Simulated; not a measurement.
Reactions of C$_{2}$H$_{9}$NOSiZn, SMILES `C[N](C)[Zn][O][SiH3]`.

Calculated with an electronic-structure code (gas phase, PBE0-D4/def2-TZVP geometries, no zero-point term in ΔE). CBS: MP2 limit from def2 TZ/QZ plus the TZ coupled-cluster correction, frozen cores. This one scheme is used for every species. Functionals use def2-TZVPP. def2 core potentials past Kr. For Hf, Mo, Sn outer-core shells are correlated without core-valence functions, which leaves a few kJ/mol of doubt a bond. Scalar relativity is left out up to krypton. Each species was taken in one conformer, which may not be the lowest.

```csv
reaction,CCSD(T)/CBS(def2) (kcal/mol)
`C[N](C)[Zn][O][SiH3]` + `[NH2][Hf]([F])([Cl])[Cl]` → `[NH2][Zn][O][SiH3]` + `C[N](C)[Hf]([F])([Cl])[Cl]`,-6.4
`C[N](C)[Zn][O][SiH3]` + `[CH3][Al]([F])[F]` → `[CH3][Zn][N](C)C` + `[F][Al]([F])[O][SiH3]`,-16.8
`C[N](C)[Zn][O][SiH3]` + `O[SiH3]` → `[SiH3][O][Zn][O][SiH3]` + `CNC`,-13.1
`C[N](C)[Zn][O][SiH3]` + `C[O][Mo](=[O])(=[O])[F]` → `C[O][Zn][O][SiH3]` + `C[N](C)[Mo](=[O])(=[O])[F]`,?
`C[N](C)[Zn][O][SiH3]` + `NBO` → `[OH][Zn][O][SiH3]` + `CN(C)BN`,?
`C[N](C)[Zn][O][SiH3]` + `[SiH3][O][Sn][Cl]` → `[SiH3][O][Zn][O][SiH3]` + `C[N](C)[Sn][Cl]`,-5.1
```

(1) Fill in the missing values. (An estimate is asked.)

Largest T1 diagnostic: 0.024, for `C[O][Mo](=[O])(=[O])[F]`.

## Answers

(1) The calculation gave: `C[N](C)[Zn][O][SiH3]` + `C[O][Mo](=[O])(=[O])[F]` → `C[O][Zn][O][SiH3]` + `C[N](C)[Mo](=[O])(=[O])[F]`: -4.1 kcal/mol; `C[N](C)[Zn][O][SiH3]` + `NBO` → `[OH][Zn][O][SiH3]` + `CN(C)BN`: -3.9 kcal/mol.

Wall times of runs on species here (6 to 15 atoms): PBE0-D4/def2-TZVPP single point (18 runs), 1 to 16 s each on 2 to 4 threads, plus one NVIDIA H100 GPU for 5 of the runs; PBE0-D4/def2-TZVP vibrational analysis (18 runs), 22 s to 3 min each on 2 to 4 threads, plus one NVIDIA H100 GPU for 6 of the runs. They ran on various AMD EPYC, Arm Neoverse and Intel Xeon processors (where recorded). Some hosts and some GPUs were shared, and the program was a development build.
